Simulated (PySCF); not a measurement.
## Electron correlation in Rn (radon, neutral)

[Xe] 4f14 5d10 6s1 6p6 7s1, high-spin 3S determinant (an excited configuration). Computed with PySCF 2.14 in aug-cc-pwCVTZ-PP with ECP60MDF (8s7p6d4f1g, 96 functions), with a scalar-relativistic core potential. Frozen: 5s2 5p6 5d10; 8 electrons correlated.

MP2 pair energies summed by pair of shells (mhartree):

```csv
pair,energy,share (%)
6p-6p,-158.98,84.8
6s-6p,-18.82,10.0
6p-7s,-9.33,5.0
6s-7s,-0.25,0.1
```

Total MP2 correlation energy: -187.38 mhartree.

Same-spin part -37.80 and opposite-spin part -149.57 mhartree; SCS-MP2 scales them by 1/3 and 6/5 to -192.09 mhartree.
